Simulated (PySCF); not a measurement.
Ga(Me)3(NH3) (C₃H₁₂GaN), SMILES N.[CH3][Ga]([CH3])[CH3] (of its parts, which are bonded in the computed structure), neutral, multiplicity 1.

The structure is a stationary point at B3LYP-D3(BJ)/def2-SVP. The isomer is the one that the SMILES or the coordinates give; other isomers of the formula were not compared.

Two levels are set side by side: TDA-PBE/def2-SVPD (PySCF) and TDA-M06-2X/def2-SVPD (PySCF). Vertical, same geometry. The lowest singlet is HOMO→LUMO 100 % with PBE and HOMO→LUMO 96 % with the other functional; states are paired by order. Differences are taken from unrounded values.

```tsv
quantity	TDA-M06-2X
lowest singlet excitation (eV)	5.73
lowest triplet excitation (TDA) (eV)	5.64
```

Question: What does TDA-PBE give, and how far is it from TDA-M06-2X? (An estimate is asked for; the answer gives what the named calculation found.)

Answer: 
```csv
quantity,TDA-PBE,TDA-PBE minus TDA-M06-2X
lowest singlet excitation (eV),4.50,-1.23
lowest triplet excitation (TDA) (eV),4.45,-1.20
```

Functionals without exact exchange tend to place singlet excitations lower, as here. Differences between two approximate levels are no errors against the true value.

Rough cost on one machine, each run with all the roots and properties that it gave: TDA-M06-2X against TDA-PBE about 9 times.
